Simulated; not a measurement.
`[SH][K]` + H₂ → `[KH]` + H₂S at 400 K and 1 bar (hydrogenolysis of a K–S bond).

Computed with an electronic-structure code on PBE0-D4/def2-TZVP structures; ΔE is electronic, products minus reactants. CBS: MP2 limit from def2 TZ/QZ plus the TZ coupled-cluster correction, frozen cores. This one scheme is used for every species. For K outer-core shells are correlated without core-valence functions, which leaves a few kJ/mol of doubt a bond. Scalar relativity is left out up to krypton.

```json
{"species": "`[SH][K]`", "CCSD(T)/CBS energy (Eh)": "-997.85519", "H − E (kJ/mol)": "36.6", "S (J/(mol·K))": "281.8"}
{"species": "H₂", "CCSD(T)/CBS energy (Eh)": "-1.17544", "H − E (kJ/mol)": "38.0", "S (J/(mol·K))": "139.0"}
{"species": "`[KH]`", "CCSD(T)/CBS energy (Eh)": "-599.99245", "H − E (kJ/mol)": "17.8", "S (J/(mol·K))": "207.2"}
{"species": "H₂S", "CCSD(T)/CBS energy (Eh)": "-398.97279", "H − E (kJ/mol)": "53.4", "S (J/(mol·K))": "215.9"}
```

H − E and S are ideal-gas, rigid-rotor, harmonic terms from PBE0-D4/def2-TZVP. The MP2-based limit puts H₂ 0.8 mEh under its directly extrapolated value; such offsets cancel only in part. 1 Eh = 2625.50 kJ/mol, R = 8.31446 J/(mol·K).

**Question.** By hand: ΔE, ΔH, ΔS and ΔG.

**Answer.** ΔE = (-599.99245) + (-398.97279) − (-997.85519) − (-1.17544) = 0.06539 Eh = 171.7 kJ/mol. Δ(H − E) = 17.8 + 53.4 − 36.6 − 38.0 = -3.4, so ΔH = 168.3 kJ/mol. ΔS = 207.2 + 215.9 − 281.8 − 139.0 = 2.3 J/(mol·K). ΔG = 168.3 − 400 × (2.3)/1000 = 167.4 kJ/mol.

**Question.** By hand: the equilibrium constant, and the temperature at which ΔG would vanish if ΔH and ΔS stayed fixed.

**Answer.** log₁₀ K = −ΔG/(RT ln 10) = -21.9. ΔG = 0 at ΔH/ΔS = 73174 K, far beyond where these terms or the molecules hold.

The number of gas molecules stays the same, so ΔS is small and ΔH decides. A doubt of 5 kJ/mol in ΔE shifts log₁₀ K by 0.7 here. These are equilibria of isolated gas molecules and say nothing of rates. Largest T1 diagnostic: 0.017 (customary marks: 0.02 for closed shells, 0.045 for open ones).

Wall-clock times of runs on species here (2 to 3 atoms): PBE0-D4/def2-TZVP relaxation (4 runs), 0.15 to 7.5 s each; PBE0-D4/def2-TZVP vibrational analysis (4 runs), 0.15 to 10 s each. They ran on 2 threads of AMD EPYC 7R13 (where recorded). Some hosts were shared, and the program was a development build.
